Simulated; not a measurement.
The same ligand exchange along the group F, Cl, Br.

Gas-phase electronic energies from the program, PBE0-D4/def2-TZVP geometries. CBS: MP2 limit from def2 TZ/QZ plus the TZ coupled-cluster correction, frozen cores. This one scheme is used for every species. Functionals use def2-TZVPP. For Br outer-core shells are correlated without core-valence functions, which leaves a few kJ/mol of doubt a bond. Scalar relativity is left out up to krypton. Each species was taken in one conformer, which may not be the lowest.

```json
{"reaction": "`CO[SiH](N)F` + NH₃ → `CO[SiH](N)N` + H–F", "MP2/CBS(def2) (kJ/mol)": "87", "PBE0-D4 (kJ/mol)": "87", "ωB97X-V (kJ/mol)": "94", "HF/CBS(def2) (kJ/mol)": "110"}
{"reaction": "`CO[SiH](N)Cl` + NH₃ → `CO[SiH](N)N` + HCl", "MP2/CBS(def2) (kJ/mol)": "47", "PBE0-D4 (kJ/mol)": "46", "ωB97X-V (kJ/mol)": "44", "HF/CBS(def2) (kJ/mol)": "43"}
{"reaction": "`CO[SiH](N)Br` + NH₃ → `CO[SiH](N)N` + HBr", "MP2/CBS(def2) (kJ/mol)": "45", "PBE0-D4 (kJ/mol)": "42", "ωB97X-V (kJ/mol)": "38", "HF/CBS(def2) (kJ/mol)": "35"}
```

Give the CCSD(T)/CBS values in the same order. (An estimate is asked.)

The calculation gave: 90, 43, 40 kJ/mol.

Largest T1 diagnostic: 0.011, for `CO[SiH](N)F`.

Wall-clock times of runs on species here: PBE0-D4/def2-TZVP relaxation (8 runs), 0.65 to 87 s each. They ran on 2 to 4 threads of AMD EPYC 7R13 or Arm Neoverse V1 (where recorded), plus one NVIDIA H100 GPU for 2 of the runs. Some shared hosts and GPUs; development build.
